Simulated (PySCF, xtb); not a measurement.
Protons, H atoms and electrons added to or taken from C=[SiH2]. All species are isolated molecules in the gas phase. Strings in code marks are SMILES.

Quantity: electronic energy of isomers of CH3Si, doublet states, relative to `C=[SiH]`, in kcal/mol.

Level 1: B3LYP/3-21G // B3LYP-D3(BJ)/def2-TZVP (PySCF)
Level 2: B3LYP/6-311+G** // B3LYP-D3(BJ)/def2-TZVP (PySCF)
Level 3: PBE/6-31G* // B3LYP-D3(BJ)/def2-TZVP (PySCF)
Level 4: GFN2-xTB (xtb)

| species | level 2 | level 3 | level 4 |
|---|---|---|---|
| `[CH]=[SiH2]` | 19.8 | 21.9 | 10.4 |

### Question
What does level 1 give for each?

### Answer

- `[CH]=[SiH2]`: 25.6
